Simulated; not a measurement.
Cartesian coordinates in Å:
```
Si -0.2289 1.4450 1.8321
Al -0.2233 1.3742 -0.6163
C 0.0132 -0.3914 -1.4670
Si 0.6131 -1.8948 -0.5413
Cl -1.8420 -0.2845 -1.3698
H -0.6582 2.7713 2.3604
H -1.1346 0.4132 2.4124
H 1.1377 1.1810 2.3726
H -0.3056 2.6222 -1.5891
H 0.2442 -0.3916 -2.5320
H 0.0660 -3.1636 -1.0915
H 0.2222 -1.7765 0.8863
H 2.0963 -1.9045 -0.6567
```

Charge 0, multiplicity 1. The bonds changed during the relaxation, so this is another structure than the one it started from.

(1) List the B3LYP/def2-TZVPP orbital energies in eV (the Gaussian-basis code of the program). (Estimate.)

Results:

(1) The calculation gave: Occupied: -2763.52, -1799.14, -1798.47, -1524.48, -277.97, -258.22, -197.28, -197.11, -197.06, -143.69, -143.05, -112.46, -99.01, -99.00, -98.99, -98.37, -98.36, -98.35, -73.19, -73.02, -72.99, -23.99, -18.29, -14.68, -14.47, -12.73, -11.65, -10.88, -9.85, -9.78, -9.59, -9.35, -9.20, -8.80, -7.77, -7.32. Lowest empty: -1.41, -0.84, -0.12, 0.27, 0.55, 0.91, 1.05, 1.38.

B3LYP here is the variant with VWN-RPA as its local correlation; programs differ in this.
